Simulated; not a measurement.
Reactions of CH4Mg, SMILES `[CH3][MgH]`.

Computed with an electronic-structure code on PBE0-D4/def2-TZVP structures; ΔE is electronic, products minus reactants. CCSD(T)/CBS is the MP2 limit (def2-TZVPP, def2-QZVPP) plus CCSD(T) − MP2 in def2-TZVPP, frozen cores. This one scheme is used for every species. Functionals use def2-TZVPP. Open shells (•) are unrestricted, without spin–orbit coupling. Elements past krypton have def2 core potentials. For Br, In, Mg outer-core shells are correlated without core-valence functions, which leaves a few kJ/mol of doubt a bond. Scalar relativity is left out up to krypton. Each species was taken in one conformer, which may not be the lowest.

```
                                                                       reaction  CCSD(T)/CBS(def2) (kcal/mol)
                                             `[CH3][MgH]` + H₂ → `[MgH2]` + CH₄                          -8.4
              `[CH3][MgH]` + methyl methacrylate → `C[O][MgH]` + `C=C(C)C(C)=O`                             ?
`[CH3][MgH]` + `F[SiH2]N([SiH3])[SiH3]` → `[MgH][N]([SiH3])[SiH3]` + `C[SiH2]F`                         -10.4
                         `[CH3][MgH]` + `BN[SiH2]C` → `BN(C)[SiH2]C` + `[MgH2]`                          15.7
    `[CH3][MgH]` + `[NH2][Al]([Br])[Br]` → `[MgH][Br]` + `[CH3][Al]([NH2])[Br]`                             ?
                                         `[CH3][MgH]` + H₂S → `[MgH][SH]` + CH₄                         -36.8
      `[CH3][MgH]` + `C[NH][In]([Cl])[Cl]` → `C[N](C)[In]([Cl])[Cl]` + `[MgH2]`                          13.6
                                 `[CH3][MgH]` + `[SiH3]`• → `[CH3][Mg]`• + SiH₄                         -21.5
```

Problem. Fill in the missing values. (An estimate is asked.)

Solution. Computed: `[CH3][MgH]` + methyl methacrylate → `C[O][MgH]` + `C=C(C)C(C)=O`: -20.6 kcal/mol; `[CH3][MgH]` + `[NH2][Al]([Br])[Br]` → `[MgH][Br]` + `[CH3][Al]([NH2])[Br]`: -17.0 kcal/mol.

Largest T1 diagnostic: 0.015, for `[SiH3]`•.

Wall times of runs on species here (2 to 15 atoms): PBE0-D4/def2-TZVPP single point (22 runs), 0.05 to 13 s each on 2 to 4 threads, plus one NVIDIA H100 GPU for 2 of the runs; PBE0-D4/def2-TZVP vibrational analysis (20 runs), 0.15 s to 3.8 min each on 2 to 4 threads, plus one NVIDIA H100 GPU for one of the runs. They ran on various AMD EPYC and Arm Neoverse processors (where recorded). Some hosts and some GPUs were shared, so the times are rough. The program was a development build.
